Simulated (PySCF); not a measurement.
iminoborane (H$_{2}$BN), singlet, at a GFN2-xTB geometry; MP2/cc-pVDZ (PySCF).

A correct input:

Here is a job for PySCF.
```python
from pyscf import gto, scf, mp

mol = gto.M(
    atom='''
B     0.69743449    0.01758553    0.01585591
N    -0.54198802   -0.01075454   -0.01043728
H     1.83680038    0.04037551    0.03791482
H    -1.53005672   -0.05302143   -0.04413341
''',
    basis='cc-pvdz',
    verbose=4,
)

mf = scf.RHF(mol)
mf.kernel()

pt = mp.MP2(mf)
pt.kernel()
print('E(MP2) = %.10f' % pt.e_tot)
```

It converges to -80.55411 Eh.

Edit:
```diff
-H     1.83680038    0.04037551    0.03791482
+H     1.83680038    0.04037551
```

Task: What does the program do after this edit?

Result: The z coordinate of atom 3 was lost. The program stops before any SCF cycle: `ValueError: Coordinates error in H     1.83680038    0.04037551`.

Edit:
```diff
-pt = mp.MP2(mf)
+pt = mp.MP2(mf, frozen=4)
 pt.kernel()
```

Task: What happens when this is run?

Result: frozen counts orbitals, but was given the number of core electrons, so two valence orbitals are frozen along with the B and N 1s cores. The run ends without an error, but with the wrong result: -80.41900 Eh against -80.55411 Eh for the correct, all-electron input (84.8 kcal/mol). Signs: MP2 correlation energy -0.1190 Eh in place of -0.2541 Eh.

Edit:
```diff
-H     1.83680038    0.04037551    0.03791482
+Hh     1.83680038    0.04037551    0.03791482
```

Task: What happens when this is run?

Result: The element symbol of atom 3 was typed as Hh. The program stops before any SCF cycle: `RuntimeError: Unsupported atom symbol HH`.
